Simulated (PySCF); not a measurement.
Heavy-atom effects in In(NHMe2)F3, C$_{2}$H$_{7}$F$_{3}$InN

Bonds: In1-N2 2.272 Å, In1-F12 1.959 Å, In1-F13 1.958 Å, In1-F14 1.968 Å, N2-C3 1.468 Å, N2-C4 1.467 Å. N2 carries H5; C3 carries H6, H7, H8; C4 carries H9, H10, H11.

[PySCF integrals, density fitting: GIAO shieldings; PBE0/pcSseg-1 (x2c-TZVPall-2c with s functions decontracted on In), no solvent, finite nuclei, PBE0-D3(BJ)/def2-SVP geometry]

Equivalent atoms are averaged.

Isotropic shieldings, SFX2C-1e:
```csv
atoms,σ (ppm)
In1,3478
F12/F13/F14,410.3
N2,221.1
C3/C4,146.1
H5,29.90
H6/H7/H8/H9/H10/H11,28.53
```

(1) Give the shieldings of the two-component calculation and the changes.

(2) How much does spin–orbit coupling lower the total energy, and what happens to the HOMO–LUMO gap?

Answers

(1) 
| atoms | place against the nearest atom past Zn | spin change | σ, full (ppm) |
| --- | --- | --- | --- |
| In1 | itself | +825 | 4303 |
| F12/F13/F14 | bonded | +1.2 | 411.5 |
| N2 | bonded | -1.7 | 219.4 |
| C3/C4 | 2 bonds away | +0.6 | 146.8 |
| H5 | 2 bonds away | +0.04 | 29.94 |
| H6/H7/H8/H9/H10/H11 | 3 bonds away | +0.02 | 28.55 |

Spin change: spin–orbit X2C less spin-free X2C; at a heavy nucleus it also holds the spin-dependent field terms, which shield all compounds of the element alike (a few ppm at F already). Among H and C the largest spin change is at C3/C4 (2 bonds away): shielded by 0.6 ppm, so its chemical shift falls against a spin-free estimate.

(2) With screened-nuclear spin–orbit coupling the energy falls by 19.7 eV, nearly all of it in the cores of the heavy atoms; the gap stays at 7.67 eV.

Of two timed runs behind this (inputs of 14 atoms), the shorter needed 72 s of wall time and the longer 3.5 min, on one thread of Arm Neoverse V2. The hosts were shared, so the times are rough.
